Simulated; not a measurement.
Input (PBE0/def2-TZVPD):

Input:
```yaml
crystal:
  periodic: [false, false, false]
  atoms:
    - {symbol: P, position_ang: [-0.00000000, -0.00000000, -0.08928302]}
    - {symbol: H, position_ang: [0.00000000, 0.00000000, 1.33924536]}
basis:
  gaussian:
    orbitals: def2-TZVPD
hamiltonian:
  xc: {name: PBE0}
total_charge: 1
magnetization: {spin_polarized: true, initial_magnetization: 3}
```

Output:

```
Functional definition: PBE0
integrals: 0.01 GiB planned
343 factors; their error is unknown
mean field: 0.11 GiB planned
mean field evaluation 1: about -9287.2970 eV, gradient 9.5e0 eV
mean field evaluation 2: about -9287.6622 eV, gradient 4.9e0 eV
mean field evaluation 4: about -9287.7434 eV, gradient 2.9e-1 eV
mean field evaluation 8: about -9287.7746 eV, gradient 7.5e-2 eV
mean field evaluation 16: about -9287.7746 eV, gradient 3.4e-5 eV
mean field -9287.77459297 eV, -341.3194208119 hartree, gradient 3.4e-5 eV, S^2 3.751189; 0 other end points of the search recorded, 0 dependent functions left out
reference -9287.77461564 eV, -341.3194216452 hartree; 9, 6 occupied and 43, 46 virtual orbitals, 343 factors
Total energy: -9287.77461564 eV, -341.3194216452 hartree
```

This state (charge 1, quartet) is run at the relaxed geometry of the species with charge 0 and multiplicity 3.
